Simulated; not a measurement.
PBE against PBE0 for HfFCl3, multiplicity 1. Each level is taken at its own relaxed geometries (where no basis is named, def2-TZVP with def2 ECPs; DFT functionals carry a dispersion term only where D3 is named).

The structure compared is the lowest at PBE0 among those that both levels reach and that pass the checks made (modes over 15 cm⁻¹, clear bonding, no singlet with degenerate open orbitals and, where defined, T1 under 0.022 for singlets or 0.03 for open shells and <S²> within 0.1 of the pure value). Its geometry at PBE0:

```xyz
5

Hf     0.0507     0.0000     0.0518
F      1.3661     0.0000     1.3969
Cl     0.3149     1.9071    -1.2526
Cl    -2.0466     0.0000     1.0564
Cl     0.3149    -1.9071    -1.2526
```
Charge 0, spin multiplicity 1.

| quantity | PBE | PBE0 | PBE − PBE0 |
|---|---|---|---|
| C2v saddle (square planar, trans Cl/Cl, Cl/F; mode on F atoms) above the C3v minimum (kcal/mol) | 50.6 | 50.7 | -0.1 |
| mean Cl–Hf bond (Å) | 2.337 | 2.326 | +0.011 |
| mean F–Hf bond (Å) | 1.897 | 1.881 | +0.016 |
| highest mode (cm⁻¹) | 643 | 668 | -24 |
| harmonic zero-point energy (kcal/mol) | 3.37 | 3.47 | -0.11 |

Energy differences are electronic, without zero-point terms. The ab initio and DFT runs are restricted. Only some starts were tried; other isomers or loose complexes may lie lower. Modes are matched by rank, not by symmetry. 

PBE0 is itself an approximate functional, so these are differences between two approximations. Differences are taken before rounding.
Like structures have the same bonds, angles within 12° and torsions within 30°; open shells and d-metal species must also agree within 0.045 Å and 12 % in the top mode, and such a diatomic may not be both longer by over 0.015 Å and stiffer by over 3 % at one level, to screen out the grossest mismatches of electronic state.
Spin–orbit coupling is left out, which matters for heavy atoms.
Bonds are judged by distance (1.2 times the sum of covalent radii, 1.32 for bridging hydrogen, 1.5 where pieces are held stiffly; atoms across a flat four-ring of two O, N, S or halogen bridges, and doubly bridged s-block atoms, are not joined).
